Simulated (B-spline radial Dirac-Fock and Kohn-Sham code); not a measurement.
# K emission of Cf²⁺

System: Cf²⁺, [Rn] 5f10.

Input file task.json (cfg lists n, l and occupation; rrms is the nuclear radius in fm):

```json
{"items": [{
  "Z": 98,
  "q": 2,
  "cfg": [[1, 0, 2], [2, 0, 2], [2, 1, 6], [3, 0, 2], [3, 1, 6], [3, 2, 10], [4, 0, 2], [4, 1, 6], [4, 2, 10], [4, 3, 14], [5, 0, 2], [5, 1, 6], [5, 2, 10], [5, 3, 10], [6, 0, 2], [6, 1, 6]],
  "A": 251,
  "rrms": 5.8435,
  "do": ["binding", "quiet", "decay"],
  "holes": ["K", "L1", "L2", "L3", "M1", "M2", "M3", "M4", "M5", "N1", "N2", "N3", "N4", "N5", "N6", "N7"]
}]}
```

Run with: `python xray_run.py task.json out`

Level of theory: one-electron (LDA, Dirac) transition rates at Dirac-Fock energies; a radial atomic solver.

```
line  multipole  energy (eV)  rate (s⁻¹)  share (%)
K-L1         M1     108915.9    3.31e+14      0.187
K-L2         E1     109827.6    5.38e+16       30.3
K-L3         E1     115029.8    8.35e+16       47.0
K-M1         M1     128167.1    1.07e+14     0.0602
K-M2         E1     128581.1    9.61e+15       5.41
K-M3         E1     129809.4    1.92e+16       10.8
K-M4         E2     130449.4    3.91e+14      0.220
K-M5         E2     130686.2    4.29e+14      0.241
K-N1         M1     133114.6    3.20e+13     0.0180
K-N2         E1     133305.5    2.45e+15       1.38
K-N3         E1     133638.6    5.14e+15       2.89
K-N4         E2     133939.5    1.20e+14     0.0678
K-N5         E2     133999.3    1.33e+14     0.0748
K-O2         E1     134593.1    6.28e+14      0.353
K-O3         E1     134676.1    1.31e+15      0.739
K-O4         E2     134794.2    2.73e+13     0.0154
K-O5         E2     134806.8    2.98e+13     0.0168
K-P2         E1     134901.3    1.08e+14     0.0607
K-P3         E1     134914.9    2.01e+14      0.113
```

The listed lines hold 100.0 % of the radiative rate. The radiative width is 117 eV in the length form and 120 eV in the velocity form; the two differ because the transition energies are not eigenvalue differences of the potential that gave the orbitals. Kα2/Kα1 is 0.644 and Kβ/Kα is 0.291.

Values without a named source are computed, but for edge energies of neutral atoms, which are taken from tables.
